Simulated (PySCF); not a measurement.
PySCF input (M06-2X/def2-TZVPD):

```python
from pyscf import gto, scf, dft

mol = gto.M(
    atom='''
    Na    0.00000000    0.00000000    0.00000000
    ''',
    basis='def2-tzvpd',
    charge=-1,
    spin=0,
    verbose=4,
)

mf = dft.RKS(mol, xc='m062x').density_fit(auxbasis='def2-universal-jkfit')
mf.grids.level = 4
mf.conv_tol = 1e-9
mf.max_cycle = 100
mf.max_memory = 1500
mf.kernel()
if not mf.converged:
    mf = mf.newton()
    mf.kernel(mf.make_rdm1())
mf.analyze()
```

Output:

```
PySCF version 2.14.0

[INPUT] verbose = 4
[INPUT] num. atoms = 1
[INPUT] num. electrons = 12
[INPUT] charge = -1
[INPUT] spin (= nelec alpha-beta = 2S) = 0
[INPUT] symmetry False subgroup None
[INPUT] Mole.unit = angstrom
[INPUT] Symbol           X                Y                Z      unit          X                Y                Z       unit  Magmom
[INPUT]  1 Na     0.000000000000   0.000000000000   0.000000000000 AA    0.000000000000   0.000000000000   0.000000000000 Bohr   0.0

nuclear repulsion = 0
number of shells = 13
number of NR pGTOs = 56
number of NR cGTOs = 35
basis = def2-tzvpd
ecp = {}

******** <class 'pyscf.df.df_jk.DFRKS'> ********
method = DFRKS
initial guess = minao
damping factor = 0
level_shift factor = 0
DIIS = <class 'pyscf.scf.diis.CDIIS'>
diis_start_cycle = 1
diis_space = 8
diis_damp = 0
SCF conv_tol = 1e-09
SCF conv_tol_grad = None
SCF max_cycles = 100
direct_scf = False
XC library pyscf.dft.libxc version 7.1.2
    S. Lehtola, C. Steigemann, M. J. T. Oliveira, and M. A. L. Marques,  SoftwareX 7, 1–5 (2018)
XC functionals = m062x
    Y. Zhao and D. G. Truhlar,  Theor. Chem. Acc. 120, 215 (2008)
    Y. Zhao and D. G. Truhlar,  Theor. Chem. Acc. 120, 215 (2008)
radial grids:
    Treutler-Ahlrichs [JCP 102, 346 (1995); DOI:10.1063/1.469408] (M4) radial grids

becke partition: Becke, JCP 88, 2547 (1988); DOI:10.1063/1.454033
pruning grids: <function nwchem_prune>
grids dens level: 4
symmetrized grids: False
atomic radii adjust function: <function treutler_atomic_radii_adjust>
small_rho_cutoff = 0
Set gradient conv threshold to 3.16228e-05
Initial guess from minao.
tot grids = 27384
******** <class 'pyscf.df.df.DF'> ********
auxbasis = def2-universal-jkfit
init E= -162.216998819447
  HOMO = -0.0997149216479514  LUMO = -0.00593350461391449  gap/eV = 2.55192
cycle= 1 E= -162.252420978561  delta_E= -0.0354  |g|= 0.0605  |ddm|= 0.663
  HOMO = 0.0379353150188377  LUMO = 0.0910481454734245  gap/eV = 1.44527
cycle= 2 E= -162.263033933319  delta_E= -0.0106  |g|= 0.0178  |ddm|=  1.1
  HOMO = 0.016130458930685  LUMO = 0.0908803209612673  gap/eV = 2.03405
cycle= 3 E= -162.263152976871  delta_E= -0.000119  |g|= 0.00954  |ddm|= 0.0923
  HOMO = 0.0155991311274315  LUMO = 0.09068400177819  gap/eV = 2.04316
cycle= 4 E= -162.263163089221  delta_E= -1.01e-05  |g|= 0.00123  |ddm|= 0.012
  HOMO = 0.014602061771491  LUMO = 0.0904807115719959  gap/eV = 2.06476
cycle= 5 E= -162.263163666176  delta_E= -5.77e-07  |g|= 1.92e-05  |ddm|= 0.00588
  HOMO = 0.0145847584144141  LUMO = 0.0904898982041988  gap/eV = 2.06548
cycle= 6 E= -162.263163666559  delta_E= -3.84e-10  |g|= 1.01e-06  |ddm|= 0.000232
  HOMO = 0.0145849711325967  LUMO = 0.0904893203377253  gap/eV = 2.06546
Extra cycle  E= -162.263163666559  delta_E= -2.27e-13  |g|= 4.96e-07  |ddm|= 3.5e-06
converged SCF energy = -162.263163666559
**** SCF Summaries ****
Total Energy =                        -162.263163666559450
Nuclear Repulsion Energy =               0.000000000000000
One-electron Energy =                 -229.805613158521567
Two-electron Energy =                   67.542449491962117
Two-electron Coulomb Energy =           82.016635404312339
DFT Exchange-Correlation Energy =      -14.474185912350217
HOMO-LUMO gap [eV] =                     2.065462546817633
**** MO energy ****
MO #1   energy= -38.984061053621   occ= 2
MO #2   energy= -2.23309276896359  occ= 2
MO #3   energy= -1.11038161873409  occ= 2
MO #4   energy= -1.11038161873409  occ= 2
MO #5   energy= -1.11038161873407  occ= 2
MO #6   energy= 0.0145849711325967 occ= 2
MO #7   energy= 0.0904893203377253 occ= 0
MO #8   energy= 0.0904893203377269 occ= 0
MO #9   energy= 0.0904893203377291 occ= 0
MO #10  energy= 0.150001614192607  occ= 0
MO #11  energy= 0.150001614192608  occ= 0
MO #12  energy= 0.150001614192613  occ= 0
MO #13  energy= 0.160634267771361  occ= 0
MO #14  energy= 0.310073635172558  occ= 0
MO #15  energy= 0.310073635172565  occ= 0
MO #16  energy= 0.310073635172565  occ= 0
MO #17  energy= 0.329844134329984  occ= 0
MO #18  energy= 0.329844134329986  occ= 0
MO #19  energy= 0.32984413432999   occ= 0
MO #20  energy= 0.329844134329992  occ= 0
MO #21  energy= 0.329844134329996  occ= 0
MO #22  energy= 1.22485079920442   occ= 0
MO #23  energy= 1.22485079920443   occ= 0
MO #24  energy= 1.22485079920443   occ= 0
MO #25  energy= 1.22485079920443   occ= 0
MO #26  energy= 1.22485079920444   occ= 0
MO #27  energy= 1.43638161936384   occ= 0
MO #28  energy= 1.43638161936385   occ= 0
MO #29  energy= 1.43638161936385   occ= 0
MO #30  energy= 3.68163141115202   occ= 0
MO #31  energy= 5.97457926994285   occ= 0
MO #32  energy= 5.97457926994286   occ= 0
MO #33  energy= 5.97457926994286   occ= 0
MO #34  energy= 5.97457926994287   occ= 0
MO #35  energy= 5.97457926994288   occ= 0
 ** Mulliken pop on meta-lowdin orthogonal AOs  **
 ** Mulliken pop  **
pop of  0 Na 1s           1.99999
pop of  0 Na 2s           1.99982
pop of  0 Na 3s           1.89341
pop of  0 Na 4s           0.02485
pop of  0 Na 5s           0.08193
pop of  0 Na 2px          1.99974
pop of  0 Na 2py          1.99974
pop of  0 Na 2pz          1.99974
pop of  0 Na 3px          0.00008
pop of  0 Na 3py          0.00008
pop of  0 Na 3pz          0.00008
pop of  0 Na 4px          0.00003
pop of  0 Na 4py          0.00003
pop of  0 Na 4pz          0.00003
pop of  0 Na 5px          0.00012
pop of  0 Na 5py          0.00012
pop of  0 Na 5pz          0.00012
pop of  0 Na 6px          0.00002
pop of  0 Na 6py          0.00002
pop of  0 Na 6pz          0.00002
pop of  0 Na 3dxy         0.00000
pop of  0 Na 3dyz         0.00000
pop of  0 Na 3dz^2        0.00000
pop of  0 Na 3dxz         0.00000
pop of  0 Na 3dx2-y2      0.00000
pop of  0 Na 4dxy         0.00000
pop of  0 Na 4dyz         0.00000
pop of  0 Na 4dz^2        0.00000
pop of  0 Na 4dxz         0.00000
pop of  0 Na 4dx2-y2      0.00000
pop of  0 Na 5dxy         0.00000
pop of  0 Na 5dyz         0.00000
pop of  0 Na 5dz^2        0.00000
pop of  0 Na 5dxz         0.00000
pop of  0 Na 5dx2-y2      0.00000
 ** Mulliken atomic charges  **
charge of    0Na =     -1.00000

WARN: System has nonzero charge -1; the dipole moment is origin-dependent.
Location of origin: [0. 0. 0.]

Dipole moment(X, Y, Z, Debye): -0.00000, -0.00000,  0.00000
```
